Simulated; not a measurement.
Task: Valence configurations of Bk (all share [Rn]). Method: scalar-relativistic Kohn-Sham, r2SCAN, spin-polarised, spherical densities, finite nucleus; open shells are filled with parallel spins first (spin-orbit coupling, left out, can overturn this in heavy ions); meta-GGA in the generalised Kohn-Sham scheme; Fermi nuclear charge, rms radius 5.82 fm (estimated from 0.836 A^(1/3) + 0.57 fm); computed with a radial shooting solver on a logarithmic mesh with Libxc functionals. Order these by energy: 5f8.5 7s2 7p0.5; 5f9 6d1 7s1; 5f8 7s2 7p1; 5f9 7s2; 5f8.5 6d1 7s1 7p0.5; 5f7.5 6d1.5 7s2; 5f7 6d2 7s2; 5f7.5 6d0.5 7s2 7p1; 5f8.5 6d0.5 7s2; 5f8.5 6d0.5 7s1 7p1.

Result: From the lowest, in eV above it: 5f9 7s2 0.000; 5f8.5 6d0.5 7s2 0.449; 5f8.5 7s2 7p0.5 0.838; 5f9 6d1 7s1 2.100; 5f8.5 6d1 7s1 7p0.5 2.312; 5f7.5 6d1.5 7s2 2.670; 5f8.5 6d0.5 7s1 7p1 2.685; 5f8 7s2 7p1 2.805; 5f7 6d2 7s2 4.445; 5f7.5 6d0.5 7s2 7p1 4.746. NIST lists [Rn] 5f9 7s2 as the ground configuration; this level of theory agrees among the configurations tried. The energies are those of spherical high-spin densities, not of single terms.

Cost: 10 timed runs behind this took 0.42 to 0.6 s of wall time each (median 0.44 s), on one thread (processor not recorded).
